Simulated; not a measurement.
Saddle point of CH$_{6}$AlNO, closed shell (CH₆AlNO ([CH3][O][AlH][NH2]) → CH₃AlO ([CH2]1[O][AlH]1) + NH₃ (still joined by a long Al–N bond); bonds formed: Al1–C4, N2–H5; bonds broken: C4–H5; bonds weakened to dative contacts: Al1–N2), PBE0-D4/def2-TZVP structure:

```xyz
10
angstrom
Al -0.7139 0.6701 0.4673
N 1.1066 0.9143 -0.0601
O -1.4588 -0.2138 -0.7994
C -0.5346 -1.2077 -0.2417
H 0.7442 -0.3060 -0.0368
H -1.2912 1.4164 1.7242
H 1.3494 1.2994 -0.9637
H 1.8402 1.1116 0.6068
H -1.0572 -1.9694 0.3464
H 0.0154 -1.7150 -1.0429
```

Energies are electronic, without zero-point energy. Barriers and step energies count from the start structure reached by relaxing down the imaginary mode; all methods use the PBE0-D4 structures, on which another method's saddle can fall below an end. Computed with an electronic-structure code (basis: def2-TZVPP, with def2-QZVPP for the basis limit); correlated methods freeze the cores. B3LYP uses VWN-RPA correlation. Extrapolation: Hartree–Fock as exp(−7.88 √X), correlation as X^−2.97.

```json
{"method": "SPW92", "barrier (kJ/mol)": "?", "step energy (kJ/mol)": "156.5"}
{"method": "PBE-D4", "barrier (kJ/mol)": "233.5", "step energy (kJ/mol)": "161.2"}
{"method": "BLYP-D4", "barrier (kJ/mol)": "259.5", "step energy (kJ/mol)": "178.1"}
{"method": "r2SCAN-D4", "barrier (kJ/mol)": "250.0", "step energy (kJ/mol)": "171.9"}
{"method": "B97M-V", "barrier (kJ/mol)": "267.9", "step energy (kJ/mol)": "175.0"}
{"method": "PBE0-D4", "barrier (kJ/mol)": "253.9", "step energy (kJ/mol)": "172.2"}
{"method": "B3LYP-D4", "barrier (kJ/mol)": "?", "step energy (kJ/mol)": "186.2"}
{"method": "r2SCAN0-D4", "barrier (kJ/mol)": "264.7", "step energy (kJ/mol)": "179.6"}
{"method": "BHLYP-D4", "barrier (kJ/mol)": "?", "step energy (kJ/mol)": "198.9"}
{"method": "CAM-B3LYP-D4", "barrier (kJ/mol)": "280.5", "step energy (kJ/mol)": "190.4"}
{"method": "wB97X-V", "barrier (kJ/mol)": "272.7", "step energy (kJ/mol)": "180.9"}
{"method": "wB97M-V", "barrier (kJ/mol)": "269.0", "step energy (kJ/mol)": "178.4"}
{"method": "B2PLYP", "barrier (kJ/mol)": "277.7", "step energy (kJ/mol)": "186.4"}
{"method": "PBE-QIDH", "barrier (kJ/mol)": "268.9", "step energy (kJ/mol)": "180.0"}
{"method": "RPA on PBE", "barrier (kJ/mol)": "272.0", "step energy (kJ/mol)": "176.6"}
{"method": "HF", "barrier (kJ/mol)": "349.5", "step energy (kJ/mol)": "219.8"}
{"method": "MP2", "barrier (kJ/mol)": "271.0", "step energy (kJ/mol)": "182.0"}
{"method": "CCSD", "barrier (kJ/mol)": "288.9", "step energy (kJ/mol)": "187.3"}
{"method": "CCSD(T)", "barrier (kJ/mol)": "275.7", "step energy (kJ/mol)": "180.2"}
```

Task: Fill in the withheld barriers. (Judge from chemistry; the value comes from the calculation.)

Result: The calculation gives: BHLYP-D4 299.5; SPW92 212.0; B3LYP-D4 274.3 kJ/mol. Each is the energy of the saddle less that of the start structure, by the same method.

For comparison, the barrier by CCSD(T) at an estimated basis limit (MP2 extrapolated from triple and quadruple zeta, plus CCSD(T) − MP2 in triple zeta) is 274.3 kJ/mol.

No T1 diagnostic of these runs exceeds 0.015.

Labels in which every atom is bracketed show which atoms are joined, not bond orders.

For scale, one of the runs: CCSD(T)/def2-TZVPP, 219 basis functions, launched by `dft run in.yaml --threads 4 --pin off --events-out ev --progress --plain --max-ram 9574MiB`. Time: 49 s of wall clock on 4 CPU threads of an Arm Neoverse V1; the host was shared. Peak host memory: 3.4 GiB.
